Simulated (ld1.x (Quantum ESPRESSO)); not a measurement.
## Be: TM semilocal pseudisation with BP86, scalar-relativistic reference atom.

* Element: Be (Z = 4)
* Generator: ld1.x (Quantum ESPRESSO) 7.5
* Type: norm-conserving Troullier–Martins (semilocal form)
* Functional: BP86
* Relativity: scalar-relativistic
* Frozen core: none
* Valence charge: 4
* Reference configuration: 1s2 2s1.5 2p0 (charge +0.5)
* Partial waves: 2p (bound, empty): rc 4.00 bohr; 1s (bound): rc 0.30 bohr
* Local potential: the s channel
* Core correction: none

Occupied shells without a wave of their own: 2s. They enter only through the test configuration that unscreens the potential.

Task: Does the generator finish with these settings?

Result: Yes, a potential is produced and its reference levels are reproduced.

Task: Tests: 1s2 2s2 2p0; 1s2 2s1 2p0; 1s2 2s0 2p0; 1s2 2s0 2p2; 1s1 2s2 2p0; 1s2 2s1 2p1; 1s2 2s0 2p1. Which has the largest error in its energy relative to the reference configuration, and how large is it?

Result: 1s2 2s0 2p1, with -119 meV (all-electron minus pseudo) on +9.78 eV.

A Bessel basis up to 400 Ry misses an occupied level by 0.03 Ry, so cutoffs and ghosts were not judged.

The calculation behind this took 0.57 s on one thread (processor not recorded).
